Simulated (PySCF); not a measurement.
H₄FGaS, singlet, at a GFN2-xTB geometry (such geometries of metal compounds can be far from the true shape). Base run: B3LYP/6-31G* (PySCF).

Input for PySCF:
```python
from pyscf import gto, scf, dft, solvent

mol = gto.M(
    atom='''
Ga    0.755697    0.218595   -0.214781
H     1.497124    0.824491    0.986218
H     1.319414   -0.801375   -1.216347
F    -0.444013    1.298334   -0.917527
S    -1.172590   -1.092284    0.889569
H    -1.710337    0.084941    1.214117
H    -1.775242   -1.092974   -0.301127
''',
    basis='6-31g*',
    charge=0,
    spin=0,
    verbose=4,
)

mf = dft.RKS(mol)
mf.xc = 'b3lyp'
mf.kernel()
mf.analyze()
```

Variants of this job, named by their change:

| change | ΔE vs base (kJ/mol) | dipole (D) | HOMO-LUMO gap (eV) |
|---|---|---|---|
| base | 0.00 | 3.12 | 7.26 |
| model = IEF-PCM; solvent = water; r_probe = 0.5 | -14.41 | 3.57 | 7.77 |
| model = IEF-PCM; solvent = water | -33.5 | 3.78 | 7.98 |
| model = IEF-PCM; solvent = water; vdw_scale = 1.4 | -19.93 | 3.64 | 7.88 |
| model = IEF-PCM; solvent = water; lebedev_order = 41 | -33.6 | 3.78 | 7.98 |
| model = SS(V)PE; solvent = water | -33.0 | 3.76 | 7.98 |
| model = IEF-PCM; solvent = water; vdw_scale = 1.1 | -45.1 | 3.84 | 8.04 |
| model = IEF-PCM; solvent = water; lebedev_order = 11 | [?] | [?] | [?] |
| model = IEF-PCM; solvent = dichloromethane | [?] | [?] | [?] |
| model = ddCOSMO; solvent = water | [?] | [?] | [?] |
| model = IEF-PCM; solvent = water; vdw_scale = 1.0 | -63.4 | 3.87 | 8.10 |
| model = IEF-PCM; solvent = toluene | -16.58 | 3.44 | 7.74 |

**Question.** Fill in the missing entries.

**Answer.** 
- model = IEF-PCM; solvent = water; lebedev_order = 11, ΔE vs base (kJ/mol): -32.8
- model = IEF-PCM; solvent = water; lebedev_order = 11, dipole (D): 3.77
- model = IEF-PCM; solvent = water; lebedev_order = 11, HOMO-LUMO gap (eV): 7.96
- model = IEF-PCM; solvent = dichloromethane, ΔE vs base (kJ/mol): -28.8
- model = IEF-PCM; solvent = dichloromethane, dipole (D): 3.68
- model = IEF-PCM; solvent = dichloromethane, HOMO-LUMO gap (eV): 7.95
- model = ddCOSMO; solvent = water, ΔE vs base (kJ/mol): -25.17
- model = ddCOSMO; solvent = water, dipole (D): 3.73
- model = ddCOSMO; solvent = water, HOMO-LUMO gap (eV): 7.93

The base is the gas phase, so ΔE is the electrostatic part of solvation at a fixed geometry, without cavity and dispersion terms.
